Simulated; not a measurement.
Xe4+, configuration [Kr] 4d10 5s2 5p2. Method: Dirac Kohn-Sham, exchange-only B88, spin-unpolarised, spherical densities, point nucleus; open shells fill j = l - 1/2 first; computed with a radial shooting solver on a logarithmic mesh with Libxc functionals.

Radial electron density D(r) = 4 pi r^2 rho(r):

```
   r/bohr * D(r) (the largest magnitude, 88.7, reaches the edge; | marks zero)
 0.002461 |     *
 0.003256 |        *
 0.004309 |            *
 0.005701 |                  *
 0.007543 |                          *
 0.009981 |                                 *
  0.01321 |                                        *
  0.01747 |                                           *
  0.02312 |                                          *
  0.03059 |                                       *
  0.04047 |                                      *
  0.05355 |                                            *
  0.07085 |                                                      *
  0.09375 |                                                      *
    0.124 |                                            *
   0.1641 |                                        *
   0.2172 |                                              *
   0.2873 |                                         *
   0.3802 |                       *
    0.503 |               *
   0.6656 |                 *
   0.8806 |             *
    1.165 |      *
    1.542 |  *
     2.04 | *
    2.699 *
    3.571 *
    4.725 *
```

D(r) has 4 maxima, at r = 0.0188, 0.0825, 0.235, 0.671 bohr, and minima at 0.0365, 0.155, 0.495 bohr, inside which lie 2.02, 11.18, 29.02 electrons.

The calculation behind this needed 0.15 s of wall time on one thread (processor not recorded).
